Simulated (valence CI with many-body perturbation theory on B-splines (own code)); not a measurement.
**Energy levels of Lv CXII**

Computed by relativistic CI+MBPT: three valence electrons over a frozen Dirac-Fock core [He], radial functions for each j: 11 s, 11 p, 10 d, 8 f, 5 g, 2 h, with the one-electron correlation potential Σ1 (screened to all orders), the two-electron term Σ2, the three-electron term Σ3, Breit, model QED; selected single and double excitations, second order for the rest, scaled by the run's own slope (own B-spline code, finite nucleus).

No measured spectrum was set against this ion. As an estimate, large intervals hold to a few tenths of a per cent, small ones and those within an open d or f shell to about a per cent. The start configuration was taken from a lighter ion of the sequence.

Levels 181 to 224 of 224, with energies above the lowest level, (2s^2 2p1/2) J=1/2. "Leading %" is the weight of the configuration and term that name the level; weights of strongly mixed levels are sums over their largest components and can fall short. In the jj column 3d3/2^4 stands for four electrons in 3d with j = 3/2.

```tsv
No.	Configuration	Term	J	E (eV)	Leading %	Leading jj	Second component
181	2p2 3d	2P	1/2	53764	39	2p1/2 2p3/2 3d3/2 (100 %)	26 % 2p2 3d 2S
182	2s 2p 6s	4P°	1/2	53917	73	2s 2p1/2 6s (100 %)	27 % 2s 2p 6s 2P°
183	2s 2p 6p	4D	1/2	53926	62	2s 2p1/2 6p1/2 (100 %)	22 % 2s 2p 6p 2P
184	2s 2p 6s	4P°	3/2	53951	56	2s 2p1/2 6s (100 %)	44 % 2s 2p 6s 2P°
185	2s 2p 6s	2P°	1/2	53956	84	2s 2p1/2 6s (100 %)	16 % 2s 2p 6s 4P°
186	2s 2p 6p	4D	3/2	53959	38	2s 2p1/2 6p1/2 (100 %)	37 % 2s 2p 6p 2D
187	2s 2p 6p	4P	1/2	53967	38	2s 2p1/2 6p1/2 (100 %)	21 % 2s 2p 6p 2P
188	2s 2p 3d	4F°	9/2	54121	100	2s 2p3/2 3d5/2 (100 %)	
189	2s 2p 3d	2D°	5/2	54165	42	2s 2p3/2 3d5/2 (100 %)	33 % 2s 2p 3d 4P°
190	2s 2p 3d	4D°	7/2	54169	57	2s 2p3/2 3d5/2 (100 %)	33 % 2s 2p 3d 2F°
191	2s 2p 3d	2D°	3/2	54188	39	2s 2p3/2 3d5/2 (100 %)	33 % 2s 2p 3d 2P°
192	2s2 6p	2P°	3/2	54210	96	2s^2 6p3/2 (96 %)	
193	2s2 6d	2D	3/2	54219	97	2s^2 6d3/2 (97 %)	
194	2s 2p 3d	2P°	1/2	54223	81	2s 2p3/2 3d5/2 (100 %)	10 % 2s 2p 3d 4D°
195	2s 2p 3d	2F°	7/2	54321	67	2s 2p3/2 3d5/2 (93 %)	14 % 2s 2p 3d 4F°
196	2s2 6d	2D	5/2	54322	97	2s^2 6d5/2 (97 %)	
197	2s2 6f	2F°	5/2	54325	92	2s^2 6f5/2 (92 %)	
198	2s 2p 3d	2D°	5/2	54351	59	2s 2p3/2 3d5/2 (95 %)	16 % 2s 2p 3d 2F°
199	2s 2p 3d	2P°	3/2	54360	68	2s 2p3/2 3d5/2 (100 %)	9 % 2s 2p 3d 2D°
200	2s2 6g	2G	7/2	54374	97	2s^2 6g7/2 (97 %)	
201	2s2 6f	2F°	7/2	54377	90	2s^2 6f7/2 (90 %)	4 % 2s 2p 3d 2F°
202	2s2 6g	2G	9/2	54401	97	2s^2 6g9/2 (97 %)	
203	2s2 6h	2H°	9/2	54401	97	2s^2 6h9/2 (97 %)	
204	2p2 6s	4P	1/2	54410	42	2p1/2^2 6s (94 %)	31 % 2p2 6s 2S
205	2s 2p 6p	4P	3/2	54410	29	2s 2p1/2 6p3/2 (100 %)	27 % 2s 2p 6p 4D
206	2s 2p 6d	4F°	3/2	54418	52	2s 2p1/2 6d3/2 (100 %)	16 % 2s 2p 6d 2D°
207	2p2 6p	2P°	1/2	54418	47	2p1/2^2 6p1/2 (95 %)	35 % 2p2 6p 4D°
208	2s2 6h	2H°	11/2	54419	97	2s^2 6h11/2 (97 %)	
209	2s 2p 6p	2D	5/2	54445	44	2s 2p1/2 6p3/2 (100 %)	39 % 2s 2p 6p 4D
210	2s 2p 6p	2D	3/2	54446	37	2s 2p1/2 6p3/2 (100 %)	27 % 2s 2p 6p 2P
211	2s 2p 6p	2P	1/2	54447	43	2s 2p1/2 6p3/2 (97 %)	21 % 2s 2p 6p 2S
212	2s 2p 6d	2F°	5/2	54452	40	2s 2p1/2 6d3/2 (100 %)	34 % 2s 2p 6d 4F°
213	2s 2p 6d	2D°	3/2	54454	29	2s 2p1/2 6d3/2 (100 %)	23 % 2s 2p 6d 4F°
214	2s 2p 6d	4D°	1/2	54456	50	2s 2p1/2 6d3/2 (98 %)	43 % 2s 2p 6d 2P°
215	2p2 3d	4D	7/2	54498	48	2p1/2 2p3/2 3d5/2 (98 %)	35 % 2p2 3d 4F
216	2p2 3d	2G	9/2	54504	66	2p1/2 2p3/2 3d5/2 (99 %)	33 % 2p2 3d 4F
217	2s 2p 6d	4D°	5/2	54522	27	2s 2p1/2 6d5/2 (100 %)	25 % 2s 2p 6d 2F°
218	2s 2p 6f	4G	5/2	54523	27	2s 2p1/2 6f5/2 (61 %)	15 % 2p2 3d 2F
219	2p2 3d	2P	3/2	54525	50	2p1/2 2p3/2 3d5/2 (100 %)	22 % 2p2 3d 4P
220	2p2 3d	2D	5/2	54527	24	2p1/2 2p3/2 3d5/2 (64 %)	17 % 2p2 3d 2F
221	2p2 3d	4P	5/2	54545	43	2p1/2 2p3/2 3d5/2 (91 %)	27 % 2p2 3d 2D
222	2p2 3d	2F	7/2	54546	62	2p1/2 2p3/2 3d5/2 (87 %)	14 % 2p2 3d 4F
223	2s 2p 6d	2F°	7/2	54557	44	2s 2p1/2 6d5/2 (100 %)	34 % 2s 2p 6d 4F°
224	2s 2p 6d	2F°	5/2	54558	31	2s 2p1/2 6d5/2 (100 %)	30 % 2s 2p 6d 2D°
```

Where two levels of one J and parity lie close, their mixing, g and order are uncertain.

The run behind this took 2.7 min (wall time) on one thread of Intel Xeon Platinum 8259CL (Skylake/Cascade Lake). The host was shared with other jobs, which can slow a run.
